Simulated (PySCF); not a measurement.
Intended: C3H8BF (SMILES CCB(C)F), singlet, geometry from GFN2-xTB, PBE0/6-31G, IEF-PCM(water) in PySCF.

PySCF was given this input:
```python
from pyscf import gto, scf, dft, solvent

mol = gto.Mole()
mol.atom = '''
    B     0.251604    0.212204    0.442066
    F     0.596834   -0.992816    0.873504
    C     0.711832    1.451006    1.307761
    H     1.797667    1.472801    1.388779
    H     0.339506    1.362457    2.327173
    H     0.385345    2.407055    0.911113
    C    -0.592323    0.334436   -0.895439
    C    -0.893672   -0.991231   -1.598887
    H    -0.071084    0.998318   -1.591383
    H    -1.535925    0.842229   -0.673282
    H    -1.450244   -1.652423   -0.939165
    H     0.030929   -1.492378   -1.875013
    H    -1.480734   -0.828999   -2.500696
'''
mol.basis = '6-31g'
mol.charge = 0
mol.spin = 0
mol.verbose = 4
mol.build()

mf = dft.RKS(mol)
mf.xc = 'pbe0'
mf.PCM()
mf.kernel()
```

It wrote (shortened):

```
PySCF version 2.14.0

[INPUT] verbose = 4
[INPUT] num. atoms = 13
[INPUT] num. electrons = 40
[INPUT] charge = 0
[INPUT] spin (= nelec alpha-beta = 2S) = 0
[INPUT] symmetry False subgroup None
[INPUT] Mole.unit = angstrom
[INPUT] Symbol           X                Y                Z      unit          X                Y                Z       unit  Magmom
[INPUT]  1 B      0.251604000000   0.212204000000   0.442066000000 AA    0.475462651845   0.401007442537   0.835383668982 Bohr   0.0
[INPUT]  2 F      0.596834000000  -0.992816000000   0.873504000000 AA    1.127852801829  -1.876150332086   1.650683328712 Bohr   0.0
[INPUT]  3 C      0.711832000000   1.451006000000   1.307761000000 AA    1.345167526701   2.742003945101   2.471310126387 Bohr   0.0
[INPUT]  4 H      1.797667000000   1.472801000000   1.388779000000 AA    3.397098293169   2.783190525986   2.624411957547 Bohr   0.0
[INPUT]  5 H      0.339506000000   1.362457000000   2.327173000000 AA    0.641573357647   2.574670586497   4.397719614482 Bohr   0.0
[INPUT]  6 H      0.385345000000   2.407055000000   0.911113000000 AA    0.728196513471   4.548674716765   1.721754038531 Bohr   0.0
[INPUT]  7 C     -0.592323000000   0.334436000000  -0.895439000000 AA   -1.119328247281   0.631992446195  -1.692134471254 Bohr   0.0
[INPUT]  8 C     -0.893672000000  -0.991231000000  -1.598887000000 AA   -1.688795325192  -1.873155116179  -3.021458534127 Bohr   0.0
[INPUT]  9 H     -0.071084000000   0.998318000000  -1.591383000000 AA   -0.134329291839   1.886547605224  -3.007278029289 Bohr   0.0
[INPUT] 10 H     -1.535925000000   0.842229000000  -0.673282000000 AA   -2.902477597873   1.591582144166  -1.272318584599 Bohr   0.0
[INPUT] 11 H     -1.450244000000  -1.652423000000  -0.939165000000 AA   -2.740563973794  -3.122626911932  -1.774764635777 Bohr   0.0
[INPUT] 12 H      0.030929000000  -1.492378000000  -1.875013000000 AA    0.058447339307  -2.820185694326  -3.543261049999 Bohr   0.0
[INPUT] 13 H     -1.480734000000  -0.828999000000  -2.500696000000 AA   -2.798181723332  -1.566581067538  -4.725630560795 Bohr   0.0

nuclear repulsion = 166.583135155089
number of shells = 41
number of NR pGTOs = 142
number of NR cGTOs = 61
basis = 6-31g
ecp = {}

******** <class 'pyscf.dft.rks.RKS'> ********
method = RKS
initial guess = minao
damping factor = 0
level_shift factor = 0
DIIS = <class 'pyscf.scf.diis.CDIIS'>
diis_start_cycle = 1
diis_space = 8
diis_damp = 0
SCF conv_tol = 1e-09
SCF conv_tol_grad = None
SCF max_cycles = 50
direct_scf = True
direct_scf_tol = 1e-13
XC library pyscf.dft.libxc version 7.1.2
    S. Lehtola, C. Steigemann, M. J. T. Oliveira, and M. A. L. Marques,  SoftwareX 7, 1–5 (2018)
XC functionals = pbe0
    C. Adamo and V. Barone,  J. Chem. Phys. 110, 6158 (1999)
    M. Ernzerhof and G. E. Scuseria,  J. Chem. Phys. 110, 5029 (1999)
radial grids:
    Treutler-Ahlrichs [JCP 102, 346 (1995); DOI:10.1063/1.469408] (M4) radial grids

becke partition: Becke, JCP 88, 2547 (1988); DOI:10.1063/1.454033
pruning grids: <function nwchem_prune>
grids dens level: 3
symmetrized grids: False
atomic radii adjust function: <function treutler_atomic_radii_adjust>
small_rho_cutoff = 0
Set gradient conv threshold to 3.16228e-05
Initial guess from minao.
tot grids = 149128
init E= -243.804864063429
  HOMO = -0.350009654327006  LUMO = -0.0532809277536401  gap/eV = 8.07440
cycle= 1 E= -243.490909861159  delta_E= 0.314  |g|= 0.583  |ddm|= 2.99
  HOMO = -0.230253795997407  LUMO = 0.0362591688556493  gap/eV = 7.25219
cycle= 2 E= -243.459666757429  delta_E= 0.0312  |g|= 0.748  |ddm|= 1.19
  HOMO = -0.292393296391456  LUMO = 0.0136288075498507  gap/eV = 8.32729
cycle= 3 E= -243.562841905723  delta_E= -0.103  |g|= 0.0936  |ddm|= 0.698
  HOMO = -0.301338091112842  LUMO = 0.0102285563746136  gap/eV = 8.47816
cycle= 4 E= -243.564631920533  delta_E= -0.00179  |g|= 0.0142  |ddm|= 0.0886
  HOMO = -0.300555653913176  LUMO = 0.0106006260196376  gap/eV = 8.46699
cycle= 5 E= -243.564676321382  delta_E= -4.44e-05  |g|= 0.00159  |ddm|= 0.0142
  HOMO = -0.300409907776708  LUMO = 0.0108905132889094  gap/eV = 8.47092
cycle= 6 E= -243.564676992877  delta_E= -6.71e-07  |g|= 0.000611  |ddm|= 0.00244
  HOMO = -0.300432449270042  LUMO = 0.0108462089045314  gap/eV = 8.47032
cycle= 7 E= -243.56467708953  delta_E= -9.67e-08  |g|= 0.000126  |ddm|= 0.000713
  HOMO = -0.300453915599899  LUMO = 0.0108196632389013  gap/eV = 8.47019
cycle= 8 E= -243.564677094251  delta_E= -4.72e-09  |g|= 1.47e-05  |ddm|= 0.000169
  HOMO = -0.300451755495382  LUMO = 0.0108230756342809  gap/eV = 8.47022
cycle= 9 E= -243.564677094311  delta_E= -6.08e-11  |g|= 2.75e-06  |ddm|= 2.32e-05
  HOMO = -0.300451888173463  LUMO = 0.0108229051828856  gap/eV = 8.47022
Extra cycle  E= -243.564677094312  delta_E= -2.27e-13  |g|= 2.62e-06  |ddm|= 5.74e-06
converged SCF energy = -243.564677094312
```

Why isn't this the intended calculation, and what should change?

mf.PCM() returns a new object, which wasn't kept. The run ends without an error, but with the wrong result: -243.56468 Eh against -243.56789 Eh for the correct input (2.01 kcal/mol). Mend: mf = mf.PCM().
```diff
 mf.xc = 'pbe0'
-mf.PCM()
+mf = mf.PCM()
+mf.with_solvent.method = 'IEF-PCM'
+mf.with_solvent.eps = 78.3553
 mf.kernel()
```
